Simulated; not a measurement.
Reactions of `[Cl][GeH2][SeH]`.

Isolated molecules relaxed with PBE0-D4/def2-TZVP; ΔE leaves out vibrations. CCSD(T)/CBS is the MP2 limit (def2-TZVPP, def2-QZVPP) plus CCSD(T) − MP2 in def2-TZVPP, frozen cores. This one scheme is used for every species. Functionals use def2-TZVPP. Elements past krypton have def2 core potentials. For Ge, Se, Sn outer-core shells are correlated without core-valence functions, which leaves a few kJ/mol of doubt a bond. Scalar relativity is left out up to krypton. One conformer a species, not always the lowest.

| reaction | r2SCAN-D4 (kJ/mol) | CCSD(T)/CBS(def2) (kJ/mol) |
| --- | --- | --- |
| `[Cl][GeH2][SeH]` + `[CH3][SnH]([OH])[AlH2]` → `[CH3][GeH]([Cl])[SeH]` + `[OH][SnH2][AlH2]` | -21 | -16 |
| `[Cl][GeH2][SeH]` + `N[Si](F)(F)Cl` → `F[Si](F)(Cl)[NH][GeH2][Cl]` + H₂Se | 37 | 31 |
| `[Cl][GeH2][SeH]` + `C=O` → `O=[CH][GeH2][SeH]` + HCl | 84 | 87 |
| `[Cl][GeH2][SeH]` + `CC(C)(F)F` → `[CH3][GeH2][Cl]` + `CC(F)(F)[SeH]` | 95 | 95 |
| `[Cl][GeH2][SeH]` + `FB[SiH2]Cl` → `FB[SeH]` + `Cl[SiH2][GeH2][Cl]` | -63 | -61 |
| `[Cl][GeH2][SeH]` + `O=[CH][GeH3]` → `O=[CH][GeH2][SeH]` + `[Cl][GeH3]` | -8 | -7 |
| `[Cl][GeH2][SeH]` + `NC1C[SiH2]1` → `[NH2][GeH2][Cl]` + `[SeH]C1C[SiH2]1` | 6 | -1 |
| `[Cl][GeH2][SeH]` + `CB[SiH2]Cl` → `C[BH][GeH2][Cl]` + `Cl[SiH2][SeH]` | -23 | -27 |
| `[Cl][GeH2][SeH]` + `C[SiH](C)C#N` → `[GeH3][SeH]` + `C[Si](C)(Cl)C#N` | -35 | -34 |
| `[Cl][GeH2][SeH]` + `NBF` → `NB(F)[SeH]` + `[Cl][GeH3]` | 6 | 9 |

Largest T1 diagnostic: 0.015, for `C=O`.

Wall times of runs on species here (2 to 12 atoms): PBE0-D4/def2-TZVPP single point (29 runs), 0.2 to 8.5 s each on 2 to 4 threads, plus one NVIDIA H100 GPU for one of the runs; PBE0-D4/def2-TZVP vibrational analysis (23 runs), 1.5 s to 4.1 min each on 2 to 4 threads. They ran on various AMD EPYC, Arm Neoverse and Intel Xeon processors (where recorded). Some hosts and some GPUs were shared, so the times are rough. The program was a development build.
